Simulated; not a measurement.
Results at the PBE0-D4/def2-TZVP geometry: size of the dipole moment (ωB97M-V/def2-TZVPP) 0.90 D; HOMO energy (ωB97M-V/def2-TZVPP) -10.12 eV; LUMO energy (ωB97M-V/def2-TZVPP) 0.95 eV.

Each molecule was computed in one conformer, which needn't be the lowest.

(1) Which molecule gave them?
A. `[AlH2][GeH]1[CH]=C[CH2]1`
B. `C=CNCF`
C. `[SiH3][CH2][AlH][CH2]Cl`
D. `C[SiH2][AlH][CH2]Cl`

Results:

(1) C. The others give `C[SiH2][AlH][CH2]Cl`: 1.90, -9.17, 0.62; `C=CNCF`: 2.14, -8.61, 2.43; `[AlH2][GeH]1[CH]=C[CH2]1`: 0.33, -8.96, -0.44.

Wall-clock times of runs on species here: PBE0-D4/def2-TZVP vibrational analysis (2 runs), 2.3 to 3.6 min each. They ran on 4 threads of Arm Neoverse V2 or Intel Xeon 6975P-C. Shared hosts; development build.
